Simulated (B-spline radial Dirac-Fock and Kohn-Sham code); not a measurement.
**Bk⁷⁺: M4-N67N67 lines in intermediate coupling**

System: berkelium as Bk⁷⁺, [Rn] 5f4.

These are calculated numbers from an atomic code on a B-spline grid; the model is multi-electron Dirac-Fock with separately optimised hole states, Breit and Lamb-shift corrections added in first order. The two-hole levels come from diagonalising the Coulomb interaction among the jj configurations; intensities are independent-particle Coulomb rates. Kinetic energies are from the vacuum level. Electron correlation is not included. Open outer shells are spectators and are not coupled to the holes.

```csv
kinetic energy (eV),J,leading jj holes (weight),leading LS term (weight),intensity (%)
3147.2,0,N6N6 (0.95),¹S0 (0.66),0.8
3160.4,2,N6N6 (0.95),¹D2 (0.47),4.4
3165.9,4,N6N6 (0.99),³H4 (0.67),20.5
3170.5,1,N6N7 (1.00),³P1 (1.00),0.5
3172.3,6,N6N7 (0.98),¹I6 (0.95),50.9
3174.1,2,N6N7 (0.92),³P2 (0.57),0.9
3179.1,0,N7N7 (0.95),³P0 (0.66),0.0
3179.5,3,N6N7 (1.00),³F3 (1.00),2.6
3179.9,4,N6N7 (0.99),³F4 (0.36),7.4
3181.9,5,N6N7 (1.00),³H5 (1.00),11.1
3188.7,2,N7N7 (0.97),¹D2 (0.53),0.3
3194.6,4,N7N7 (1.00),³F4 (0.60),0.2
3196.2,6,N7N7 (0.98),³H6 (0.95),0.2
```

The strongest line, by its leading LS label ¹I6, lies at 3172.3 eV. The mean weight of the leading component is 0.97 in jj and 0.72 in LS coupling, so jj labels describe these levels better.

Run: 54 s of CPU time on 1 thread of Neoverse-V2 (shared host), peak memory 0.62 GiB.
